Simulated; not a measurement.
One group Y is varied and pulled off as a radical: Y-Sn(N(CH3)2)3. Gas-phase values, no solvent. Each species was relaxed from one start; no search for lower structures was made at this level. In the def2 sets, heavy atoms carry core potentials. Strings in code marks are SMILES.

A: Y = trifluoromethyl
B: Y = 2,2,2-trifluoroethyl (`[N](C)(C)[Sn]([CH2]C(F)(F)F)([N](C)C)[N](C)C`)
C: Y = benzyl (`C[N](C)[Sn]([CH2]c1ccccc1)([N](C)C)[N](C)C`)
D: Y = tert-butyl
E: Y = but-3-enyl (`[Sn]([CH2]CC=C)([N](C)C)([N](C)C)[N](C)C`)

Problem. Rank these by LUMO (lowest first), as the program with PBE0-D3(BJ)/def2-SVP gives it.

Solution. C (-0.37 eV), A (-0.07 eV), E (0.11 eV), B (0.22 eV), D (0.39 eV)
